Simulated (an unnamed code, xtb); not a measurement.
## C2H4Cl2Si: where a starting geometry ends

The starting geometry of this gas-phase singlet has its atoms placed at random.

| atom | x (Å) | y (Å) | z (Å) |
| --- | --- | --- | --- |
| C | 0.8623 | 1.8384 | 1.0008 |
| C | 0.8190 | 1.8290 | -0.6045 |
| Cl | -2.0937 | 0.6827 | 0.4790 |
| Cl | 0.7610 | -0.7792 | 1.3207 |
| Si | -0.1021 | -0.4175 | -0.9056 |
| H | 0.6719 | 0.5042 | 1.3427 |
| H | -0.4753 | 1.1034 | 0.7868 |
| H | 0.9844 | -0.9301 | -0.6407 |
| H | -1.6245 | -0.8164 | 0.1904 |

Task: One run relaxed it with r2SCAN-D4/def2-SVP. What is a likely outcome?

Result: It ends as `Cl/C=C\[SiH2]Cl`. Distances that change by over a tenth: C1–C2 (1.61 → 1.34 Å), C1–H6 (1.39 → 2.08 Å), Cl3–H7 (1.70 → 2.38 Å), Cl4–Si5 (2.41 → 2.08 Å), Si5–H8 (1.23 → 1.49 Å). Contacts that open: Cl3–H9 (1.60 → 3.39 Å), Cl4–H6 (1.29 → 3.21 Å). Contacts that close: C1–Cl3 (3.22 → 1.74 Å), C1–H7 (1.54 → 1.09 Å), C2–Si5 (2.45 → 1.87 Å), C2–H6 (2.36 → 1.10 Å), Si5–H9 (1.92 → 1.49 Å).

The energy falls by 15.04 eV over 55 steps:

| step | E − E(last) (eV) |
| --- | --- |
| 1 | 15.039 |
| 7 | 5.475 |
| 13 | 4.474 |
| 19 | 4.201 |
| 25 | 3.632 |
| 31 | 3.433 |
| 37 | 2.593 |
| 43 | 0.069 |
| 49 | 0.014 |
| 55 | 0.000 |

Final geometry (Å):

```tsv
atom	x (Å)	y (Å)	z (Å)
C	-0.3996	1.8663	0.5447
C	0.3505	0.7941	0.8223
Cl	-1.6958	1.8154	-0.6179
Cl	1.5189	-2.1653	0.8048
Si	0.1027	-0.8699	0.0084
H	1.1428	0.9301	1.5696
H	-0.2855	2.8559	0.9990
H	0.3174	-0.7917	-1.4621
H	-1.2486	-1.4205	0.3007
```

From the same start GFN2-xTB ends elsewhere, in pieces: C2H3ClSi + ClH.

From so rough a start the end depends on the optimiser's path, so another program may land elsewhere. The end wasn't checked by frequencies. Run with the unnamed code, 5.9 min on 2 threads of AMD EPYC (Zen 3), on a shared host.
